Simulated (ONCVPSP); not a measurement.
**Configuration tests for lead (Pb) (ONCV)**

```
Element                 : lead
Generator               : ONCVPSP 4.0.1
Type                    : optimised norm-conserving Vanderbilt (ONCV)
Functional              : PBEsol
Relativity              : scalar-relativistic
Frozen core             : [Xe] 4f14
Valence charge          : 14
Reference configuration : 5d10 6s2 6p1.5 (charge +0.5)
Partial waves           : 6s: rc 1.85 bohr, ncon 5, nbas 8, qcut 3 1/bohr, 1 projector; 6p: rc 2.30 bohr, ncon 4, nbas 8, qcut 4.2 1/bohr, 2 projectors, debl 2.1 Ha; 5d: rc 1.45 bohr, ncon 4, nbas 8, qcut 12.7 1/bohr, 3 projectors, debl 1.7 Ha
Local potential         : polynomial inside 1.15 bohr (lpopt 4, dvloc0 1 Ha)
Core correction         : polynomial model core, fcfact 0.55
```

Energies are relative to the spin-unpolarised reference configuration 5d10 6s2 6p1.5; without spin polarisation the order of configurations can differ from experiment. Not all tests gave a result: 1 of 4 tests not solved or not reliable.

```csv
valence configuration,charge,ΔE all-electron (eV),error AE − PS (meV)
5d10 6s2 6p2,0,-2.503,+1.0
5d10 6s2 6p1,+1,4.095,-2.2
5d10 6s2 6p0,+2,17.543,-15
```

Levels in the configuration 5d10 6s2 6p2:

| level | all-electron (eV) | pseudo (eV) |
| --- | --- | --- |
| 5d | -21.161 | -21.178 |
| 6s | -12.096 | -12.097 |
| 6p | -3.517 | -3.516 |

Note: ghosts flagged at negative energy: s at -136.2 eV; GHOST(+) flagged for p at 13.4 eV. A true bound ghost makes a file unfit for plane-wave use.

Cost: the ONCVPSP run behind this needed 5.1 s of wall time on one thread (processor not recorded).
